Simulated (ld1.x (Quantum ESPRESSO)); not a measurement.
## Pseudopotential generation for titanium: TM, PBE, scalar-relativistic.

```
Element                 : titanium (Ti)
Generator               : ld1.x (Quantum ESPRESSO) 7.5
Type                    : norm-conserving Troullier–Martins (Kleinman–Bylander form)
Functional              : PBE
Relativity              : scalar-relativistic
Frozen core             : [Ne]
Valence charge          : 12
Reference configuration : 3s2 3p6 3d2 4s1.5 4p0 (charge +0.5)
Partial waves           : 3p (bound): rc 1.50 bohr; 3d (bound): rc 2.55 bohr; 3s (bound): rc 1.60 bohr
Local potential         : the s channel
Core correction         : full core density, not smoothed (it rises at the typed radius of 1.25 bohr, so ld1.x skipped the fit)
```

Occupied shells without a wave of their own: 4s. They enter only through the test configuration that unscreens the potential, and ld1.x also counts them in the model core charge.

Calculated quality:

```
Cutoffs needed           : 45 Ry and 80 Ry (the cutoffs (Ry, on a coarse ladder) from which the occupation-weighted sum of valence levels, in a spherical-Bessel basis at the reference potential, stays within 10 and 1 mRy of its value at 400 Ry)
Ghost test               : no extra level below or beside the all-electron valence levels (p, d, s, f tested) (spherical-Bessel basis up to 400 Ry, 20 bohr box)
Largest excitation error : -2522 meV (all-electron minus pseudo) for 3s2 3p6 3d1 4s0 4p0, out of 7 test configurations
```

The potential misses its own reference levels by up to 0.6 eV. ld1.x takes every shell without a wave as core, so the model core holds the 4s electrons as well and exchange and correlation see them twice. This cancels in the reference configuration, but the file is broken for other ones, and its errors say nothing about a proper core correction.

Generation and tests took about 2.6 s on one core of a shared server CPU.
